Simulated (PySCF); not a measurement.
# Relativistic effects on the NMR shieldings of SMILES [Br][Sb]([Br])[Br], Br$_{3}$Sb

Geometry:
```csv
atom,x (Å),y (Å),z (Å)
Sb1,0.086,-0.029,0.906
Br2,2.192,0.028,-0.478
Br3,-1.122,1.859,-0.229
Br4,-1.072,-1.948,-0.229
```

[PySCF 2.14 with density-fitted X2C routines: GIAO shieldings; PBE0/pcJ-1 (dyall-v2z on Br, dyall-v2z on Sb), gas phase, Gaussian nuclear model, PBE0-D3(BJ)/def2-SVP geometry]

Equivalent atoms are averaged.

Isotropic shieldings, non-relativistic:
```tsv
atoms	σ (ppm)
Sb1	1541
Br2/Br3/Br4	2081
```

(1) How do these values change with scalar relativity and with spin–orbit coupling?

(2) How much does spin–orbit coupling lower the total energy, and what happens to the HOMO–LUMO gap?

Answers

(1) 
| atoms | place against the nearest atom past Zn | scalar change | spin change | σ, full (ppm) |
| --- | --- | --- | --- | --- |
| Sb1 | itself | -252 | +731 | 2020 |
| Br2/Br3/Br4 | itself | -100 | +394 | 2375 |

Scalar change: spin-free X2C less non-relativistic. Spin change: spin–orbit X2C less spin-free X2C; at a heavy nucleus it also holds the spin-dependent field terms, which shield all compounds of the element alike (a few ppm at F already).

(2) With screened-nuclear spin–orbit coupling the energy falls by 32.4 eV, nearly all of it in the cores of the heavy atoms; the gap goes from 5.80 to 5.53 eV.

Timing: 3 timed runs behind this (inputs of 4 atoms) took 2.7 to 11 min of wall time each, on one thread of Arm Neoverse V2. The hosts were shared with other jobs, which can slow a run.
